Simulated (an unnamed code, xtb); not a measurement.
Conformers of C2H6OTe (SMILES CC[Te]O), B3LYP-D3(BJ)/def2-TZVP minima from an xTB search, which can miss the lowest.
Conformer 1 (charge 0, multiplicity 1):
```json
[
 {"atom": "C", "x (Å)": "-1.1000", "y (Å)": "-0.5537", "z (Å)": "0.0541"},
 {"atom": "C", "x (Å)": "-0.4056", "y (Å)": "0.7864", "z (Å)": "-0.1222"},
 {"atom": "Te", "x (Å)": "1.4877", "y (Å)": "0.8933", "z (Å)": "0.9230"},
 {"atom": "O", "x (Å)": "2.2825", "y (Å)": "-0.6861", "z (Å)": "0.0093"},
 {"atom": "H", "x (Å)": "-0.4569", "y (Å)": "-1.3706", "z (Å)": "-0.2749"},
 {"atom": "H", "x (Å)": "-1.3587", "y (Å)": "-0.7306", "z (Å)": "1.0985"},
 {"atom": "H", "x (Å)": "-2.0191", "y (Å)": "-0.5889", "z (Å)": "-0.5381"},
 {"atom": "H", "x (Å)": "-0.1992", "y (Å)": "1.0088", "z (Å)": "-1.1679"},
 {"atom": "H", "x (Å)": "-0.9883", "y (Å)": "1.6146", "z (Å)": "0.2876"},
 {"atom": "H", "x (Å)": "2.7576", "y (Å)": "-0.3732", "z (Å)": "-0.7689"}
]
```

Correlated levels freeze the cores. Filled d and f shells under p-block atoms count as core. CBS(a, b) extrapolates the correlation energy as X⁻³ and adds the Hartree–Fock energy of set b. MP2 and its Hartree–Fock in def2-QZVPP are density fitted.

Run with the unnamed code (Gaussian orbitals); xtb for the GFN methods. Each number belongs to the level named beside it. In def2 rows elements past Kr take small-core potentials, without spin–orbit coupling.

Electronic energies of 2 conformers above conformer 1 (kcal/mol):

```
level                                                  conformer 1  conformer 2
-----------------------------------------------------  -----------  -----------
GFN2-xTB                                                      0.00         0.75
PBE/def2-TZVPP                                                0.00         0.80
wB97M-V/def2-TZVPP                                            0.00         0.99
MP2/CBS(def2-TZVPP, def2-QZVPP) + ΔCCSD(T)/def2-TZVPP         0.00         0.81
```

Give Boltzmann populations at 298.15 K for each level, counting each conformer once and leaving out zero-point, thermal and symmetry terms.


Weights exp(−E/RT) with RT = 0.5925 kcal/mol, divided by their sum (from energies before rounding, so the table's values can give shares 1 % off):
- GFN2-xTB: 78 %, 22 %
- PBE/def2-TZVPP: 80 %, 20 %
- wB97M-V/def2-TZVPP: 84 %, 16 %
- MP2/CBS(def2-TZVPP, def2-QZVPP) + ΔCCSD(T)/def2-TZVPP: 80 %, 20 %
The share of conformer 1 runs from 78 to 84 % over these levels.

The unnamed code is a first-principles code.
